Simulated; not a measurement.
The gradient vanishes at this geometry of GeH6, reached from a trigonal prismatic start (D3h). On the way two Ge–H bonds broke and an H–H bond formed, so this is a nearly square-planar GeH4 with H2 bound side-on (point group C2v).

```xyz
7

Ge     0.2722     0.4708     0.0000
H      1.2770    -0.0637     1.1349
H     -0.6922     1.0749     1.1349
H     -0.7210    -1.2466     0.3801
H      1.2770    -0.0637    -1.1349
H     -0.6922     1.0749    -1.1349
H     -0.7210    -1.2466    -0.3801
```
Charge 0, spin multiplicity 1.

Problem. A frequency calculation with frozen-core MP2/def2-TZVP, restricted as run follows. What does it show?

Solution. Saddle of order 2, 1424i, 130i cm⁻¹. Vibrational wavenumbers (cm⁻¹): 1424i, 130i, 396, 462, 588, 885, 1053, 1074, 1074, 1347, 1600, 1854, 1855, 2021, 4204. The lowest imaginary mode moves mainly H3, H6, H5, H2. Stepping along it and relaxing lowers the energy by 399.0 kJ/mol: the bonds are kept (pieces GeH4 + H2), in a shape that is tetrahedral, and the point group is then C2v (saddle of order 1 or more (50i, 21i cm⁻¹; values under 40i may be noise)). Further pushes lead 0.25 kJ/mol lower still, to a point not proven to be a minimum (small imaginary modes left: 10i cm⁻¹) (complex of GeH4 + H2 (closest contact H···H 3.1 Å), [GeH4].[H][H]; Cs). At the end point: Distances between the pieces and their soft modes are only loosely converged.
